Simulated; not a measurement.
cis-V(MeOH)2(acac)2 (C12H22O6V), 41 atoms. Hardware: 2 threads of AMD EPYC 7R13 on a shared host and a share (18 GiB) of an NVIDIA H100 80GB HBM3.

Correlated methods freeze 23 core orbitals; core or outer-core shells of V are correlated, in sets that lack core-valence functions. Single mean-field runs in def2-TZVP are fitted with def2-universal-jkfit.

Problem. How many basis functions does each of these runs have, and roughly what does it cost? PBE-D4/def2-SVP, charge 0 quartet, relaxation, 30 steps; revPBE-D4/def2-TZVP, charge 0 quartet, energy, from earlier orbitals; MP2/def2-SVP, charge 0 quartet, energy, from earlier orbitals; PBE0-D4/def2-TZVP, charge 0 quartet, energy, from earlier orbitals; PBE0-D4/def2-SVP, charge 0 quartet, energy with a search over starts; PBE-D4/def2-TZVP, charge 0 quartet, energy and forces, from earlier orbitals; PBE-D4/def2-SVP, charge 0 quartet, energy, from earlier orbitals; r2SCAN-D4/def2-TZVP, charge 0 quartet, energy, from earlier orbitals; PBE0-D4/def2-SVP, charge 0 quartet, energy, from earlier orbitals; RPA@PBE/def2-SVP, charge 0 quartet, energy, from earlier orbitals.

Solution. Other jobs shared the machine, so times can vary by a factor of up to 3.

```csv
run,functions,fitting or Cholesky vectors,wall time,peak host memory (GiB)
"revPBE-D4/def2-TZVP, charge 0 quartet, energy, from earlier orbitals",735,2022,5.5 s,1.2
"MP2/def2-SVP, charge 0 quartet, energy, from earlier orbitals",393,4032,6.5 s,1.1
"PBE-D4/def2-TZVP, charge 0 quartet, energy and forces, from earlier orbitals",735,2022,6.5 s,1.2
"PBE-D4/def2-SVP, charge 0 quartet, energy, from earlier orbitals",393,4412,7 s,1.2
"PBE0-D4/def2-SVP, charge 0 quartet, energy, from earlier orbitals",393,4032,7 s,1.2
"r2SCAN-D4/def2-TZVP, charge 0 quartet, energy, from earlier orbitals",735,2022,8 s,1.4
"PBE0-D4/def2-SVP, charge 0 quartet, energy with a search over starts",393,4032,8.1 s,1.2
"PBE0-D4/def2-TZVP, charge 0 quartet, energy, from earlier orbitals",735,2022,9.5 s,1.2
"RPA@PBE/def2-SVP, charge 0 quartet, energy, from earlier orbitals",393,4032,10 s,2.1
"PBE-D4/def2-SVP, charge 0 quartet, relaxation, 30 steps",393,4412,2.3 min,1.1
```
